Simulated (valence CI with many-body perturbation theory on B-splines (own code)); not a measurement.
The numbers below are computed, except where a source is named.
Hyperfine factors and g values of Rg XCIX

Method: relativistic CI+MBPT: three valence electrons over a frozen Dirac-Fock core [Ne], a basis of 11 s, 11 p, 9 d, 7 f, 5 g, 2 h, 1 i functions for each j, with the one-electron correlation potential Σ1, the two-electron term Σ2, the three-electron term Σ3, Breit, model QED; selected CI, second order for the rest (own B-spline code, finite nucleus).

No measured spectrum was set against this ion. As an estimate, large intervals hold to a few tenths of a per cent, small ones and those within an open d or f shell to about a per cent. The start configuration was taken from a lighter ion of the sequence.

A/g_I is the dipole constant over the nuclear g factor μ/I (μ in nuclear magnetons, uniformly magnetised nucleus), B/Q the quadrupole constant per barn. Both hold the static response of the core; the bare values leave it out. Large factors of s and p1/2 electrons are usually good to 5 to 10 %; those of open d and f shells near neutrality can be off by tens of per cent, and small factors of p3/2, d and f electrons come from cancelling terms and can be off by a factor of two or in sign, in half-filled shells by more. B is blank for J = 1/2, where it vanishes, and for nearly pure S terms. Energies count from the lowest level.

Levels are named by their leading jj configuration (3d3/2^4 stands for four electrons in 3d with j = 3/2), which in mixed levels can hold well under half, so a name can repeat and another be missing. Letters in brackets count levels of one name in rising energy.

```
                        Level  E (Ry)      g  A/g_I (MHz)  A/g_I bare  B/Q (MHz/b)  B/Q bare
           (3s^2 3p1/2) J=1/2    0.00  0.614     2.75e+07    2.71e+07                       
           (3s 3p1/2^2) J=1/2   23.93  1.978     6.36e+07    6.25e+07                       
           (3s^2 3p3/2) J=3/2  211.37  1.300       951000      940000      2170000   2140000
   (3s 3p1/2 3p3/2) J=3/2 [a]  231.04  1.563     1.06e+07    1.04e+07      1790000   1780000
       (3s 3p1/2 3p3/2) J=5/2  233.39  1.296     1.88e+07    1.85e+07      2030000   2010000
   (3s 3p1/2 3p3/2) J=3/2 [b]  235.11  0.961      3600000     3560000       684000    681000
       (3s 3p1/2 3p3/2) J=1/2  237.15  1.298    -2.89e+07   -2.84e+07                       
           (3s^2 3d3/2) J=3/2  241.26  0.835       101000      130000       644000    645000
   (3s 3p1/2 3d3/2) J=3/2 [a]  256.67  0.577     -4110000    -4010000       492000    496000
       (3s 3p1/2 3d3/2) J=5/2  259.25  0.979     1.85e+07    1.82e+07       330000    338000
        (3p1/2^2 3p3/2) J=3/2  259.55  1.163      5480000     5400000      1430000   1420000
       (3s 3p1/2 3d3/2) J=1/2  263.10  0.413    -2.96e+07   -2.91e+07                       
   (3s 3p1/2 3d3/2) J=3/2 [b]  265.01  1.238     1.24e+07    1.22e+07       751000    747000
           (3s^2 3d5/2) J=5/2  277.92  1.169       241000      250000       397000    398000
        (3p1/2^2 3d3/2) J=3/2  285.45  0.763       517000      528000       399000    407000
   (3s 3p1/2 3d5/2) J=5/2 [a]  298.02  1.334      5300000     5230000       371000    372000
       (3s 3p1/2 3d5/2) J=7/2  300.03  1.204     1.32e+07    1.30e+07       261000    263000
   (3s 3p1/2 3d5/2) J=5/2 [b]  301.39  1.013       270000      292000       337000    337000
       (3s 3p1/2 3d5/2) J=3/2  301.68  1.112    -1.78e+07   -1.75e+07       208000    209000
        (3p1/2^2 3d5/2) J=5/2  326.40  1.170       161000      186000       340000    341000
           (3s 3p3/2^2) J=5/2  443.82  1.426     1.35e+07    1.33e+07       149000    148000
           (3s 3p3/2^2) J=1/2  448.56  1.938     6.38e+07    6.28e+07                       
           (3s 3p3/2^2) J=3/2  449.41  1.170    -1.16e+07   -1.14e+07      -124000   -123000
   (3s 3p3/2 3d3/2) J=5/2 [a]  468.20  1.187     1.02e+07    1.00e+07       128000    127000
        (3p1/2 3p3/2^2) J=3/2  469.60  1.403      3750000     3690000      -165000   -166000
   (3s 3p3/2 3d3/2) J=1/2 [a]  470.92  2.093     4.06e+07    3.99e+07                       
   (3s 3p3/2 3d3/2) J=3/2 [a]  471.21  1.216     -1920000    -1870000       146000    141000
       (3s 3p3/2 3d3/2) J=7/2  471.78  1.173      9710000     9570000      2550000   2530000
        (3p1/2 3p3/2^2) J=1/2  471.96  0.623     1.03e+07    1.01e+07                       
   (3s 3p3/2 3d3/2) J=5/2 [b]  472.45  1.097      1220000     1220000      1350000   1340000
   (3s 3p3/2 3d3/2) J=3/2 [b]  475.85  1.009      3530000     3490000     -1030000  -1020000
   (3s 3p3/2 3d3/2) J=5/2 [c]  477.09  0.999      -149000     -127000       800000    802000
   (3s 3p3/2 3d3/2) J=1/2 [b]  478.31  0.608     2.00e+07    1.97e+07                       
(3p1/2 3p3/2 3d3/2) J=5/2 [a]  492.87  0.939      6660000     6570000      -150000   -146000
(3p1/2 3p3/2 3d3/2) J=3/2 [a]  494.09  0.848      3840000     3800000     -1190000  -1180000
(3p1/2 3p3/2 3d3/2) J=1/2 [a]  494.57  0.158     1.38e+07    1.36e+07                       
    (3p1/2 3p3/2 3d3/2) J=7/2  495.13  0.979      4530000     4470000      2510000   2500000
           (3s 3d3/2^2) J=3/2  497.49  0.811     -7810000    -7660000       113000    111000
(3p1/2 3p3/2 3d3/2) J=5/2 [b]  497.92  1.070      1330000     1320000      1540000   1530000
(3p1/2 3p3/2 3d3/2) J=1/2 [b]  498.46  1.713     2.11e+07    2.08e+07
```

Run time: the calculation behind this took 1.8 min on one thread of Arm Neoverse V1. The host was shared with other jobs.
